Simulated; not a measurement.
Reactions of CH$_{7}$AlGe, SMILES `[AlH2][CH2][GeH3]`.

Program: an electronic-structure code. Geometries: PBE0-D4/def2-TZVP. ΔE: electronic, gas phase. CCSD(T)/CBS adds triple-zeta CCSD(T) − MP2 to the extrapolated MP2 energy (def2 sets, frozen cores). Double bonds are as drawn, so ΔE can hold a change between cis and trans. Functionals use def2-TZVPP. For Ge outer-core shells are correlated without core-valence functions, which leaves a few kJ/mol of doubt a bond. Scalar relativity is left out up to krypton. One conformer a species, not always the lowest. Close contacts that the SMILES don't draw, and that count in the energies: Al···F 2.01 Å in `CB(F)[NH][AlH2]`.

```
                                                                               reaction  ωB97M-V (kJ/mol)  r2SCAN-D4 (kJ/mol)  PBE0-D4 (kJ/mol)
                     `[AlH2][CH2][GeH3]` + `CB(N)F` → `CB(F)[NH][AlH2]` + `[CH3][GeH3]`               -87                 -88               -79
                   `[AlH2][CH2][GeH3]` + `C/C=C/N` → `C/C=C\[NH][AlH2]` + `[CH3][GeH3]`               -97                -100               -94
                            `[AlH2][CH2][GeH3]` + `NCS` → `NC[S][AlH2]` + `[CH3][GeH3]`              -108                -114              -112
                                `[AlH2][CH2][GeH3]` + `CNC` → `CN(C)[CH2][AlH2]` + GeH₄                67                  69                69
`[AlH2][CH2][GeH3]` + `C[O][Al]([CH3])[F]` → `[CH3][Al]([F])[O][GeH3]` + `C[CH2][AlH2]`               -79                 -78               -74
```

Give the CCSD(T)/CBS values in the same order. (Best estimate.)

Computed: -87, -98, -109, 73, -79 kJ/mol.

Largest T1 diagnostic: 0.012, for `[CH3][Al]([F])[O][GeH3]`.

Wall times of runs on species here (5 to 15 atoms): PBE0-D4/def2-TZVPP single point (14 runs), 0.7 to 4.3 s each; B97M-V/def2-TZVPP single point (12 runs), 2.3 to 15 s each; PBE0-D4/def2-TZVP relaxation (14 runs), 2.5 s to 2.4 min each; PBE0-D4/def2-TZVP vibrational analysis (12 runs), 17 s to 5.3 min each. They ran on 2 to 4 threads of various AMD EPYC, Arm Neoverse and Intel Xeon processors (where recorded). Some hosts were shared, and the program was a development build.
